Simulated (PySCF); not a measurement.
## A survey of 15N NMR shifts

[PySCF: σ from GIAO-PBE0/pcSseg-1; coordinates at the GFN2-xTB level; non-relativistic; equivalent nuclei averaged; one computed conformer; in vacuum]

Shieldings were converted by a linear fit to measured shifts: 15N: δ = -148.07 − 0.921σ (rms 6.3 ppm, 71 shifts vs CH3NO2, solution or neat liquid). A few per cent of atoms miss by over 2 rms, more outside the fitted compound classes.

(1) Give the 15N shifts of `Cc1ncnnc1O[SiH2]N`, `C=C/C=N/N=C(/CC)C(F)(F)F`, `F[C@@H]1C[SiH2][Si@@](F)(N[SiH3])C1`, `C/C=C\[P@H](=S)CC#N`, `C=C/C(CC)=N/N=C\C(F)(F)F`.

(2) Order these by 15N shift, lowest first.
A. CSc1ccpc(F)n1
B. FC(F)(F)c1cc(Cl)pcn1
C. CSc1pccn1C
D. C=C(C)CN(C)[SiH2]S

Answers

(1) 
```csv
compound,environment,δ (ppm)
[CH3:1][c:2]1[n:3][cH:4][n:5][n:6][c:7]1[O:8][SiH2:9][NH2:10],N5: pyridine-type ring nitrogen,-15.1
[CH3:1][c:2]1[n:3][cH:4][n:5][n:6][c:7]1[O:8][SiH2:9][NH2:10],N6: pyridine-type ring nitrogen,-26.1
[CH3:1][c:2]1[n:3][cH:4][n:5][n:6][c:7]1[O:8][SiH2:9][NH2:10],N3: pyridine-type ring nitrogen,-76.0
[CH3:1][c:2]1[n:3][cH:4][n:5][n:6][c:7]1[O:8][SiH2:9][NH2:10],"N10: nitrogen bonded to Si, 2 H",-379.1
[CH2:1]=[CH:2]/[CH:3]=[N:4]/[N:5]=[C:6](/[CH2:7][CH3:8])[C:9]([F:10])([F:11])[F:12],N4: imine nitrogen,-33.9
[CH2:1]=[CH:2]/[CH:3]=[N:4]/[N:5]=[C:6](/[CH2:7][CH3:8])[C:9]([F:10])([F:11])[F:12],N5: imine nitrogen,-46.2
F[C@@H]1C[SiH2][Si@@](F)(N[SiH3])C1,"nitrogen bonded to 2 Si, H",-376.9
C/C=C\[P@H](=S)CC#N,nitrile nitrogen,-110.1
[CH2:1]=[CH:2]/[C:3]([CH2:4][CH3:5])=[N:6]/[N:7]=[CH:8]\[C:9]([F:10])([F:11])[F:12],N7: imine nitrogen,-40.0
[CH2:1]=[CH:2]/[C:3]([CH2:4][CH3:5])=[N:6]/[N:7]=[CH:8]\[C:9]([F:10])([F:11])[F:12],N6: imine nitrogen,-47.2
```

(2) D (-368.4 ppm, nitrogen bonded to 2 C, Si), C (-218.6 ppm, pyrrole-type ring nitrogen), A (-110.4 ppm, pyridine-type ring nitrogen), B (-64.7 ppm, pyridine-type ring nitrogen).

Run times: 9 timed runs behind this (PBE0/pcSseg-1 NMR shielding; inputs of 13 to 21 atoms) needed 29 s to 2.8 min of wall time each (median 57 s), on one thread of various Arm Neoverse and Intel Xeon processors (where recorded). Some hosts were shared with other jobs, which can slow a run.
